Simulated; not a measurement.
The fermium ion Fm4+, 96 electrons, occupied as [Rn] 5f9.5 7s0.5 (fractional occupations, a model configuration).

Calculated with a radial shooting solver on a logarithmic mesh with Libxc functionals: scalar-relativistic Kohn-Sham, Wu-Cohen GGA, spin-polarised, spherical densities, finite nucleus; open shells are filled with parallel spins first (spin-orbit coupling, left out, can overturn this in heavy ions); Fermi nuclear charge, rms radius 5.89 fm (estimated from 0.836 A^(1/3) + 0.57 fm).

Energy parts (hartree):
total: -34687.2233
kinetic: 42378.9433
electron-nucleus: -89095.1364
Hartree: 12575.4665
exchange-correlation: -546.4967

Orbitals (lengths in bohr, moments of r in powers of bohr):
1s up: occ. 1; eigenvalue (hartree) -5240.512; <r^4> 1.240e-07
1s down: occ. 1; eigenvalue (hartree) -5240.512; <r^4> 1.240e-07
2s up: occ. 1; eigenvalue (hartree) -1014.253; <r^4> 0.00001624
2s down: occ. 1; eigenvalue (hartree) -1014.252; <r^4> 0.00001624
2p up: occ. 3; eigenvalue (hartree) -815.8549; <r^4> 0.00001624
2p down: occ. 3; eigenvalue (hartree) -815.8537; <r^4> 0.00001624
3s up: occ. 1; eigenvalue (hartree) -264.1954; <r^4> 0.0005711
3s down: occ. 1; eigenvalue (hartree) -264.1691; <r^4> 0.0005710
3p up: occ. 3; eigenvalue (hartree) -210.1516; <r^4> 0.0007309
3p down: occ. 3; eigenvalue (hartree) -210.1236; <r^4> 0.0007308
3d up: occ. 5; eigenvalue (hartree) -169.0982; <r^4> 0.0005719
3d down: occ. 5; eigenvalue (hartree) -169.0759; <r^4> 0.0005718
4s up: occ. 1; eigenvalue (hartree) -71.86923; <r^4> 0.01106
4s down: occ. 1; eigenvalue (hartree) -71.85194; <r^4> 0.01106
4p up: occ. 3; eigenvalue (hartree) -54.27225; <r^4> 0.01610
4p down: occ. 3; eigenvalue (hartree) -54.25754; <r^4> 0.01610
4d up: occ. 5; eigenvalue (hartree) -38.63553; <r^4> 0.01978
4d down: occ. 5; eigenvalue (hartree) -38.61908; <r^4> 0.01975
4f up: occ. 7; eigenvalue (hartree) -22.82700; <r^4> 0.02008
4f down: occ. 7; eigenvalue (hartree) -22.80155; <r^4> 0.02003
5s up: occ. 1; eigenvalue (hartree) -18.03371; <r^4> 0.1794
5s down: occ. 1; eigenvalue (hartree) -17.95501; <r^4> 0.1783
5p up: occ. 3; eigenvalue (hartree) -12.38395; <r^4> 0.3036
5p down: occ. 3; eigenvalue (hartree) -12.28500; <r^4> 0.3019
5d up: occ. 5; eigenvalue (hartree) -7.01455; <r^4> 0.5712
5d down: occ. 5; eigenvalue (hartree) -6.90238; <r^4> 0.5708
6s up: occ. 1; eigenvalue (hartree) -4.02421; <r^4> 3.797
6s down: occ. 1; eigenvalue (hartree) -3.93225; <r^4> 3.884
6p up: occ. 3; eigenvalue (hartree) -2.61173; <r^4> 8.755
6p down: occ. 3; eigenvalue (hartree) -2.54254; <r^4> 9.011
5f up: occ. 7; eigenvalue (hartree) -2.07857; <r^4> 2.628
5f down: occ. 2.5; eigenvalue (hartree) -1.96993; <r^4> 2.788
6d up: occ. 0; eigenvalue (hartree) -1.38061; <r^4> 33.51
6d down: occ. 0; eigenvalue (hartree) -1.33306; <r^4> 34.68
7s up: occ. 0.5; eigenvalue (hartree) -1.31378; <r^4> 85.89
7s down: occ. 0; eigenvalue (hartree) -1.27229; <r^4> 87.38
7p up: occ. 0; eigenvalue (hartree) -0.97274; <r^4> 199.1
6f up: occ. 0; eigenvalue (hartree) -0.62317; <r^4> 355.8

The highest occupied level is 7s up at -35.750 eV. The configuration is held as typed, so some empty levels lie below it. Summed over all electrons, <r^2> = 47.06 bohr^2, which gives a Langevin (diamagnetic) susceptibility term of -37.3 x 10^-6 cm^3/mol. The density falls to 0.001 e/bohr^3 at r = 3.51 bohr. The spin density at the nucleus is 334.1 e/bohr^3 (1s 1.1, 2s -3.6, 3s -24.7, 4s 22.3, 5s -82.5, 6s 64.9, 7s 356.6). Spin moment in Bohr magnetons: 5.

The run behind this took 0.4 s (wall time) on one thread (processor not recorded).
